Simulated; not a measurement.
Program: an electronic-structure code. Geometries: PBE0-D4/def2-TZVP. ΔE: electronic, gas phase. CCSD(T)/CBS is the MP2 limit (def2-TZVPP, def2-QZVPP) plus CCSD(T) − MP2 in def2-TZVPP, frozen cores. This one scheme is used for every species. Functionals use def2-TZVPP. One conformer a species, not always the lowest.

Reaction (ligand exchange at the Si–N bond): `F/C=N/[SiH3]` + `CSBO` → `CSBO[SiH3]` + `N=CF`

`F/C=N/[SiH3]`:

Z-matrix (Å, degrees):
```
Si
N 1 1.735
H 1 1.482 2 108.0
H 1 1.482 2 108.0 3 -118.8
H 1 1.492 2 112.0 3 120.6
C 2 1.234 1 125.7 3 -120.8
F 6 1.336 2 121.3 1 -180.0
H 6 1.095 2 129.6 1 0.0
```

`CSBO`:

```xyz
9

C     0.761   -0.662    1.294
S     0.715    0.882    0.352
B    -0.507    0.523   -0.909
O    -0.793    1.495   -1.810
H     0.065   -1.383    0.868
H     1.770   -1.071    1.264
H     0.486   -0.461    2.328
H    -1.043   -0.551   -0.936
H    -1.455    1.228   -2.451
```

`CSBO[SiH3]`:

Cartesian coordinates in Å:
```
C -2.204 1.183 0.697
S -0.438 0.989 0.357
B -0.319 -0.729 -0.162
O 0.869 -1.272 -0.508
Si 2.427 -0.722 -0.597
H -2.725 0.251 0.483
H -2.342 1.447 1.744
H -2.604 1.978 0.069
H -1.311 -1.401 -0.200
H 2.865 -0.220 0.729
H 3.262 -1.872 -1.011
H 2.520 0.367 -1.602
```

`N=CF`:

```xyz
5

N     0.824   -0.324   -0.358
C    -0.154    0.183    0.216
F     0.031    1.015    1.234
H     0.519   -0.933   -1.111
H    -1.220    0.059    0.019
```

CCSD(T)/CBS gives -0.44 eV.

(1) Another level gave -0.39 eV. Which?
A. PBE-D4/def2-TZVPP
B. r2SCAN/def2-TZVPP
C. HF/def2-TZVPP
D. SCS-MP2/def2-TZVPP

Largest T1 diagnostic among the species: 0.014.

## Answers

(1) B. r2SCAN -0.39, PBE-D4 -0.34, SCS-MP2/def2-TZVPP -0.43, HF/def2-TZVPP -0.49 eV.

From PBE to PBE0 (25 % exact exchange), in def2-TZVPP and without D4, ΔE moves by −0.03 eV. Leaving LDA and LC-ωPBE aside and taking each functional with its dispersion term where it has one, the values, not all of them listed here, spread over 0.13 eV, from BHLYP-D4 to PBE-D4. The D4 term adds −0.04 eV with B3LYP and −0.02 eV with PBE0; it sums over pairs of atoms, weighted by their polarisabilities, and B3LYP, whose exchange is more repulsive, gets the larger term.

B3LYP here is the variant with VWN-RPA as its local correlation; programs differ in this.

CCSD(T)/CBS has its own doubt, a few kJ/mol and more with outer-core shells, so smaller differences from it don't rank the levels.

Wall-clock times of runs on species here (5 to 12 atoms): LC-wPBE/def2-TZVPP single point (4 runs), 0.8 to 2.9 s each on 2 to 4 threads; PBE0-D4/def2-TZVPP single point (4 runs), 0.75 to 3.4 s each on 2 to 4 threads; BHLYP-D4/def2-TZVPP single point (4 runs), 0.75 to 3.4 s each on 2 to 4 threads; PBE0-D4/def2-TZVP relaxation (4 runs), 7 to 72 s each on 2 to 4 threads; CCSD(T)/def2-TZVPP single point (4 runs), 5.5 s to 3 min each on 2 to 4 threads; CCSD(T)/def2-QZVPP single point, 5.7 min on 2 threads. They ran on various AMD EPYC and Arm Neoverse processors. The hosts were shared with other jobs. The program was a development build.
